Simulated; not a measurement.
Two isomers of C2H5AlO: A = `C=C[O][AlH2]`, B = `[CH2]1O[CH2][AlH]1`.

Gas-phase electronic energies from the program, PBE0-D4/def2-TZVP geometries. CCSD(T)/CBS is the MP2 limit (def2-TZVPP, def2-QZVPP) plus CCSD(T) − MP2 in def2-TZVPP, frozen cores. DFT in def2-TZVPP. Each species was taken in one conformer, which may not be the lowest. Close contacts that the SMILES don't draw, and that count in the energies: Al···O 2.40 Å in `[CH2]1O[CH2][AlH]1`.

**Question.** Which isomer does CCSD(T)/CBS put lower? Give the gap. (Best estimate.)

**Answer.** The calculation gave: A, by 48.4 kcal/mol.

**Question.** Give E(B) − E(A) in kcal/mol with ωB97M-V, r2SCAN-D4, PBE0-D4, CCSD(T)/def2-SVP, MP2/def2-TZVPP, BLYP-D4, CCSD/def2-TZVPP. (Best estimate.)

**Answer.** The calculation gave: ωB97M-V 46.6, r2SCAN-D4 47.0, PBE0-D4 43.9, CCSD(T)/def2-SVP 51.9, MP2/def2-TZVPP 48.7, BLYP-D4 49.6, CCSD/def2-TZVPP 49.7. None reverses the order clearly.

**Question.** Does the order hold for the free energy at 298.15 K (harmonic terms from PBE0-D4)? (An estimate is asked.)

**Answer.** The calculation gave: Yes: G(B) − G(A) = +51.3 kcal/mol, for one conformer each.

Largest T1 diagnostic: 0.013.

In def2-TZVPP, CCSD(T) changes the Hartree–Fock value by −8.3 kcal/mol (the triples alone add −0.7 kcal/mol) and MP2 changes it by −8.6 kcal/mol. Leaving LDA and LC-ωPBE aside and taking each functional with its dispersion term where it has one, the values, not all of them listed here, spread over 8.0 kcal/mol, from PBE-D4 to BHLYP-D4. LDA lies −2.9 kcal/mol from PBE without D4.

Wall-clock times of runs on species here (9 atoms): BLYP-D4/def2-TZVPP single point (2 runs), 2.3 to 2.4 s each; CCSD(T)/def2-SVP single point (2 runs), 2.6 to 3.1 s each; BHLYP-D4/def2-TZVPP single point (2 runs), 3.1 to 3.3 s each; B97M-V/def2-TZVPP single point (2 runs), 10 to 12 s each; PBE0-D4/def2-TZVP relaxation (2 runs), 19 to 37 s each; PBE0-D4/def2-TZVP vibrational analysis (2 runs), 2.1 min each. They ran on 2 threads of Arm Neoverse V1. The hosts were shared, and the program was a development build.
